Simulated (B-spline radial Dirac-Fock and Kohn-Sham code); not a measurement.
ΔSCF core binding energies without Breit or QED terms, calculated with a radial B-spline solver.

A sound run for neutral berkelium, configuration [Rn] 5f9 7s2: The ground state converged in 13 iterations, with total energy -32183.53458 Ha, virial ratio 1.79364 and highest orbital energy -5.34 eV. ΔSCF binding energies: K (1s) 132441.7 eV, L3 (2p3/2) 19508.1 eV, M5 (3d5/2) 4140.3 eV.

A second run, with one unsound setting: The ground state converged in 16 iterations, with total energy -41275.94542 Ha, virial ratio 1.13104 and highest orbital energy -2.60 eV. ΔSCF binding energies: K (1s) 13442.6 eV, L3 (2p3/2) 18843.1 eV, M5 (3d5/2) 4872.3 eV.

```
iter   energy (Ha)        error
   1   -26791.20780209  7.49e+01
   2   -40012.69943308  2.97e+01
   3   -41181.72200469  9.33e+00
   4   -41259.73369739  4.69e+00
   5   -41263.30594870  5.84e-01
   6   -41270.71495730  5.00e-01
   7   -41275.51298848  1.77e-01
   8   -41275.89056453  3.91e-02
   9   -41275.93545535  1.09e-02
  16   -41275.94542449  4.37e-07
```

Q: Which fault fits the second run best?
A. nuclear radius in wrong units
B. too few quadrature points
C. speed of light below Z
D. spline order too low

A: C. The input had c_factor = 0.1928: c_factor makes c so small that Zα exceeds 1, so any numbers that come out have no meaning.
